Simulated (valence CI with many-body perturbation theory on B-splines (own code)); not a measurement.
**Which ion has this spectrum?**

A relativistic CI+MBPT calculation for an atom or ion with 6 electrons gives these levels (Ry):

```
J  Parity       E     g
0    even     0.0      
1    even  1121.1  1.42
2    even  1121.4  1.05
2     odd  1153.0  1.39
1     odd  1166.5  1.08
2    even  2256.3  1.24
0    even  2266.0      
2     odd  2274.6  1.49
3     odd  2276.5  1.21
0     odd  2290.4      
2     odd  2292.5  0.97
1     odd  2292.9  1.18
1     odd  2293.1  1.26
2    even  2327.3  1.24
```

The energies are calculated, and their last digits are not significant.

Problem. Which is it?
A. Og112+
B. Ts111+
C. Mc109+
D. Lv110+

Solution. A. Og112+, ground level (2s^2 2p1/2^2) J=0.

The calculation behind this took 2.8 min of wall time on one thread of Arm Neoverse V1. The host was shared with other jobs.
